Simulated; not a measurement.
`C[CH2][Sn][F]` + `C[S][Zn][Cl]` → `C[S][Sn][F]` + `C[CH2][Zn][Cl]`  (redistribution)

Calculated with an electronic-structure code (gas phase, PBE0-D4/def2-TZVP geometries, no zero-point term in ΔE). CBS: MP2 limit from def2 TZ/QZ plus the TZ coupled-cluster correction, frozen cores. Functionals use def2-TZVPP. HSE06 is defined as in plane-wave codes. def2 core potentials past Kr. For Sn outer-core shells are correlated without core-valence functions, which leaves a few kJ/mol of doubt a bond. Scalar relativity is left out up to krypton. One conformer a species, not always the lowest.

`C[CH2][Sn][F]`:

Z-matrix (Å, degrees):
```
C
C 1 1.523
H 1 1.092 2 111.2
H 1 1.095 2 111.8 3 120.8
H 1 1.094 2 111.6 3 -119.5
Sn 2 2.189 1 114.9 3 52.2
H 2 1.100 1 110.5 3 -65.5
H 2 1.096 1 111.9 3 176.9
F 6 1.954 2 93.5 1 -34.9
```

`C[S][Zn][Cl]`:

```xyz
7

C    -0.476    0.248   -1.074
S    -0.912    0.751    0.625
Zn    0.586   -0.257    1.793
Cl    2.042   -1.234    2.947
H     0.518    0.591   -1.356
H    -1.206    0.730   -1.725
H    -0.552   -0.830   -1.209
```

`C[S][Sn][F]`:

Cartesian coordinates in Å:
```
C -0.005 0.470 0.806
S 1.396 -0.479 0.147
Sn 0.612 -1.378 -1.949
F -1.177 -0.595 -1.846
H -0.858 0.426 0.130
H -0.279 0.052 1.774
H 0.311 1.504 0.937
```

`C[CH2][Zn][Cl]`:

```xyz
9

C    -0.592   -0.104   -1.020
C    -0.387    0.298    0.438
Zn    1.351   -0.143    1.179
Cl    3.243   -0.624    1.983
H    -1.592    0.174   -1.370
H    -0.490   -1.182   -1.167
H     0.127    0.381   -1.684
H    -0.524    1.377    0.563
H    -1.137   -0.178    1.078
```

```
         species  HSE06-D4 energy (Eh)
 `C[CH2][Sn][F]`            -393.27713
  `C[S][Zn][Cl]`           -2677.22617
   `C[S][Sn][F]`            -752.11470
`C[CH2][Zn][Cl]`           -2318.40638
```

Task: Work out ΔE.

Result: ΔE = (-752.11470) + (-2318.40638) − (-393.27713) − (-2677.22617) = -0.01778 Eh = -46.7 kJ/mol. CCSD(T)/CBS gives -38.5 kJ/mol.

Largest T1 diagnostic among the species: 0.016.

From PBE to PBE0 (25 % exact exchange), in def2-TZVPP and without D4, ΔE moves by +9.4 kJ/mol. Leaving LDA and LC-ωPBE aside and taking each functional with its dispersion term where it has one, the values, not all of them listed here, spread over 18.1 kJ/mol, from BLYP-D4 to ωB97X-V. LDA lies −5.7 kJ/mol from PBE without D4.

Wall times of runs on species here (7 to 9 atoms): BLYP-D4/def2-TZVPP single point (4 runs), 1.2 to 2.7 s each on 2 to 4 threads; LC-wPBE/def2-TZVPP single point (3 runs), 1.7 to 2.1 s each on 4 threads; HSE06-D4/def2-TZVPP single point, 4.2 s on 2 threads; wB97X-V/def2-TZVPP single point (4 runs), 5.5 to 11 s each on 2 to 4 threads; PBE0-D4/def2-TZVP vibrational analysis (4 runs), 54 s to 2.3 min each on 2 to 4 threads; CCSD(T)/def2-TZVPP single point (2 runs), 1.9 to 2.5 min each on 2 to 4 threads. They ran on various Arm Neoverse and Intel Xeon processors (where recorded). Some hosts were shared, so the times are rough. The program was a development build.
